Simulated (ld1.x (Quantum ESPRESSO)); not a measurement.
**LDA (PZ) PAW dataset for iridium (Ir), scalar-relativistic all-electron reference.**

- Element: iridium
- Generator: ld1.x (Quantum ESPRESSO) 7.5
- Type: PAW
- Functional: LDA (PZ)
- Relativity: scalar-relativistic
- Frozen core: [Kr] 4d10 4f14 5s2
- Valence charge: 15
- Reference configuration: 5p6 5d7 6s0 6p0 (charge +2)
- Partial waves: 6s (bound, empty): rcut 1.25, rcutus 1.75 bohr; 6s channel at -0.8 Ry: rcut 1.25, rcutus 1.75 bohr; 5p (bound): rcut 1.60, rcutus 1.70 bohr; 6p (bound, empty): rcut 1.60, rcutus 1.70 bohr; 5d (bound): rcut 1.85, rcutus 2.05 bohr; 5d channel at 0.05 Ry: rcut 1.85, rcutus 2.05 bohr
- Local potential: all-electron potential smoothed inside 1.45 bohr (lloc = -1)
- Core correction: a·sin(br)/r model core, default radius (ld1.x builds one for every PAW set, though the input has nlcc=.false.)
- Augmentation charge: BESSEL, radius 1.05 bohr

(1) What does a ghost test show?

(2) Is the overlap operator S = 1 + Σ q|β⟩⟨β| positive definite (Bessel basis up to 400 Ry)?

## Answers

(1) Ghost state, extra bound levels that the all-electron valence spectrum of the same l lacks: s at -163.0 eV (p, d not tested). A true bound ghost makes a file unfit for plane-wave use.

(2) No: its lowest eigenvalue is -0.133, in the d channel, so the generalised eigenproblem breaks down once the basis is large enough.

Its largest configuration-test error is -15 meV (5p6 5d6 6s0 6p0). 5 of 9 tests not solved or not reliable. Not counted: 5p6 5d6 6s2 6p0 (solver errors, printed error -16.6 eV); 5p6 5d7 6s2 6p0 (solver errors, printed error -14.9 eV); 5p6 5d7 6s2 6p0 (spin-polarised) (solver errors, printed error -14.8 eV); 2 more.

Its overlap operator is not positive definite in a basis up to 400 Ry (lowest eigenvalue p -0.01, d -0.13), so the file is unfit for use: the generalised eigenproblem breaks down once the basis is large enough, and its test numbers describe a broken file.

Run time: the calculation behind this took 7.2 s on one thread (processor not recorded).
